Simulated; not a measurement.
The silver ion Ag41+, configuration 2s2 2p2 3s2 (not the ground configuration).

Method: Dirac Kohn-Sham, exchange-only PBE, spin-unpolarised, spherical densities, point nucleus; open shells are shared between the two j in proportion to 2j + 1; computed with a radial shooting solver on a logarithmic mesh with Libxc functionals.

Energy parts (hartree):
| part | energy |
|---|---|
| total | -1311.05360 |
| kinetic | 1388.83355 |
| electron-nucleus | -2776.76124 |
| Hartree | 100.50875 |
| exchange | -23.63465 |

Orbitals (lengths in bohr, moments of r in powers of bohr):
| orbital | occ. | eigenvalue (hartree) | <r^2> | <r^4> | <1/r> | small-component weight |
|---|---|---|---|---|---|---|
| 2s1/2 | 2 | -255.1595 | 0.01826 | 0.0005583 | 12.41 | 7.31e-03 |
| 2p1/2 | 0.666667 | -252.1825 | 0.01303 | 0.0003288 | 12.41 | 7.31e-03 |
| 2p3/2 | 1.33333 | -243.9406 | 0.01407 | 0.0003763 | 11.65 | 7.07e-03 |
| 3s1/2 | 2 | -106.8024 | 0.09710 | 0.01366 | 5.228 | 2.99e-03 |
| 3p1/2 | 0 | -105.4015 | 0.08578 | 0.01109 | 5.209 | 2.98e-03 |
| 3p3/2 | 0 | -103.1550 | 0.08978 | 0.01209 | 4.996 | 2.91e-03 |
| 3d3/2 | 0 | -100.8031 | 0.06447 | 0.006803 | 4.968 | 2.88e-03 |
| 3d5/2 | 0 | -100.1525 | 0.06563 | 0.007019 | 4.905 | 2.86e-03 |

The highest occupied level is 3s1/2 at -2906.2 eV. The density falls to 0.001 e/bohr^3 at r = 0.76 bohr. Summed over all electrons, <r^2> = 0.2582 bohr^2, which gives a Langevin (diamagnetic) susceptibility term of -0.204 x 10^-6 cm^3/mol.

Run time: the run behind this took 0.04 s of wall time on one thread of Arm Neoverse V2. The host was shared with other jobs, which can slow a run.
